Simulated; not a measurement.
Problem. These are the eigenvalues of the occupied orbitals of an atom or ion with whole-number occupations (hartree). Calculated with a radial shooting solver on a logarithmic mesh with Libxc functionals: non-relativistic Kohn-Sham, PBE, spin-polarised, spherical densities, point nucleus.

| orbital | eigenvalue |
|---|---|
| 1s | -4063.640 |
| 2s | -928.0298 |
| 2p | -910.9986 |
| 3s | -394.9686 |

Which element is it, and in what charge state? The configuration may be excited. Open shells, if any, are filled with parallel spins first.

Solution. Z = 93, neptunium, charge +81: Np81+ in [Ne] 3s2. The list shows which subshells hold electrons but not how many an open one holds; the 1s level, -4063.6 hartree, gives Z - s = 90.2 by -(Z - s)^2/2, which with screening narrows Z to a few neighbours, and the depths of the outer levels then fix element, charge and occupations together.

Timing: the run behind this took 0.08 s of wall time on one thread (processor not recorded).
